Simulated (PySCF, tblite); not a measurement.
Isomers of C7H15FSi, one GFN2-xTB conformer each. Single-point energies are computed at PBE0/pcSseg-1 (PySCF, gas phase, no added dispersion term), electronic only.

**Question.** Rank them by PBE0/pcSseg-1 energy, lowest first (kJ/mol).
A. `[CH3:1][CH2:2][C@@H:3]1[CH2:4][CH2:5][SiH2:6][CH2:7][C@H:8]1[F:9]` with C1–C2–C3–C4 -170°, C2–C3–C4–C5 -61°, C3–C4–C5–Si6 -57°, C4–C5–Si6–C7 43°, C5–Si6–C7–C8 -42°
B. `[CH3:1][CH2:2]/[C:3](=[CH:4]/[CH2:5][SiH3:6])[CH2:7][CH2:8][F:9]` with C1–C2–C3–C4 97°, C3–C4–C5–Si6 -110°, C2–C3–C7–C8 -94°, C3–C7–C8–F9 179°
C. `[CH3:1][CH2:2][C@@:3]([CH3:4])([SiH3:5])[C@H:6]1[CH2:7][C@@H:8]1[F:9]` with C1–C2–C3–C4 63°, C2–C3–C6–C7 97°
D. `[CH3:1][CH2:2][C@@H:3]1[CH2:4][CH2:5][SiH2:6][CH2:7][C@@H:8]1[F:9]` with C1–C2–C3–C4 -162°, C2–C3–C4–C5 169°, C3–C4–C5–Si6 58°, C4–C5–Si6–C7 -45°, C5–Si6–C7–C8 45°
E. `[CH3:1][CH2:2][C@@:3]([CH3:4])([SiH3:5])[C@@H:6]1[CH2:7][C@H:8]1[F:9]` with C1–C2–C3–C4 65°, C2–C3–C6–C7 170°
F. `[CH3:1][CH2:2][C@@H:3]1[CH2:4][CH2:5][SiH2:6][C@H:7]([F:8])[CH2:9]1` with C1–C2–C3–C4 -165°, C2–C3–C4–C5 168°, C3–C4–C5–Si6 58°, C4–C5–Si6–C7 -44°, C5–Si6–C7–F8 166°

**Answer.** D (0.0), A (3.3), F (32.9), B (122.2), E (166.2), C (168.7).

As drawn, the highest has a three-membered ring, which the lowest lacks. Neighbours about 10 kJ/mol apart or less (CC[C@@H]1CC[SiH2]C[C@@H]1F and CC[C@@H]1CC[SiH2]C[C@H]1F; CC[C@@](C)([SiH3])[C@@H]1C[C@H]1F and CC[C@@](C)([SiH3])[C@H]1C[C@@H]1F) can change places with a better method, another conformer or zero-point energy. CC[C@@H]1CC[SiH2]C[C@@H]1F and CC[C@@H]1CC[SiH2]C[C@H]1F are stereoisomers, 3.3 kJ/mol apart in the conformers taken. CC[C@@](C)([SiH3])[C@@H]1C[C@H]1F and CC[C@@](C)([SiH3])[C@H]1C[C@@H]1F are stereoisomers, 2.5 kJ/mol apart in the conformers taken. GFN2-xTB itself gives, in the same order: 0.0, 1.9, 11.9, 83.2, 89.4, 90.1. Both levels put the same isomer lowest; measured from each level's own lowest isomer, the values differ by up to 78.6 kJ/mol (CC[C@@](C)([SiH3])[C@H]1C[C@@H]1F: 90.1 against 168.7).

**Question.** Which frontier levels, dipoles and rotational constants go with these structures?

**Answer.** 
```json
{"SMILES": "CC[C@@H]1CC[SiH2]C[C@@H]1F", "HOMO (eV, PBE0/pcSseg-1)": "-7.90", "LUMO (eV)": "1.00", "dipole (D)": "1.77", "A, B, C (MHz)": "2284, 929.2, 801.1"}
{"SMILES": "CC[C@@H]1CC[SiH2]C[C@H]1F", "HOMO (eV, PBE0/pcSseg-1)": "-7.86", "LUMO (eV)": "1.08", "dipole (D)": "1.97", "A, B, C (MHz)": "1775, 1072, 946.8"}
{"SMILES": "CC[C@@H]1CC[SiH2][C@H](F)C1", "HOMO (eV, PBE0/pcSseg-1)": "-7.73", "LUMO (eV)": "0.88", "dipole (D)": "2.47", "A, B, C (MHz)": "1911, 931.5, 668.9"}
{"SMILES": "CC/C(=C/C[SiH3])CCF", "HOMO (eV, PBE0/pcSseg-1)": "-6.79", "LUMO (eV)": "0.20", "dipole (D)": "1.90", "A, B, C (MHz)": "1243, 836.7, 548.3"}
{"SMILES": "CC[C@@](C)([SiH3])[C@@H]1C[C@H]1F", "HOMO (eV, PBE0/pcSseg-1)": "-7.40", "LUMO (eV)": "0.75", "dipole (D)": "1.48", "A, B, C (MHz)": "1695, 1007, 776.5"}
{"SMILES": "CC[C@@](C)([SiH3])[C@H]1C[C@@H]1F", "HOMO (eV, PBE0/pcSseg-1)": "-7.49", "LUMO (eV)": "0.77", "dipole (D)": "2.07", "A, B, C (MHz)": "1560, 1059, 778.3"}
```

**Question.** What happens when harmonic zero-point energies from GFN2-xTB frequencies are added?

**Answer.** 
```json
{"SMILES": "CC[C@@H]1CC[SiH2]C[C@@H]1F", "ZPE (kJ/mol)": "533.5", "electronic (kJ/mol)": "0.0", "with ZPE (kJ/mol)": "0.0"}
{"SMILES": "CC[C@@H]1CC[SiH2]C[C@H]1F", "ZPE (kJ/mol)": "534.5", "electronic (kJ/mol)": "3.3", "with ZPE (kJ/mol)": "4.3"}
{"SMILES": "CC[C@@H]1CC[SiH2][C@H](F)C1", "ZPE (kJ/mol)": "533.5", "electronic (kJ/mol)": "32.9", "with ZPE (kJ/mol)": "32.9"}
{"SMILES": "CC/C(=C/C[SiH3])CCF", "ZPE (kJ/mol)": "517.5", "electronic (kJ/mol)": "122.2", "with ZPE (kJ/mol)": "106.2"}
{"SMILES": "CC[C@@](C)([SiH3])[C@@H]1C[C@H]1F", "ZPE (kJ/mol)": "520.3", "electronic (kJ/mol)": "166.2", "with ZPE (kJ/mol)": "153.0"}
{"SMILES": "CC[C@@](C)([SiH3])[C@H]1C[C@@H]1F", "ZPE (kJ/mol)": "520.2", "electronic (kJ/mol)": "168.7", "with ZPE (kJ/mol)": "155.4"}
```

The zero-point energies span 17.0 kJ/mol. The order is unchanged.

Wall-clock times with 24 atoms in the input: PBE0/pcSseg-1 NMR shielding in PySCF (6 runs), 50 s to 2.5 min each. They ran on one thread of various Arm Neoverse and Intel Xeon processors. Each time covers all that its run computed. The hosts were shared, so the times are rough.
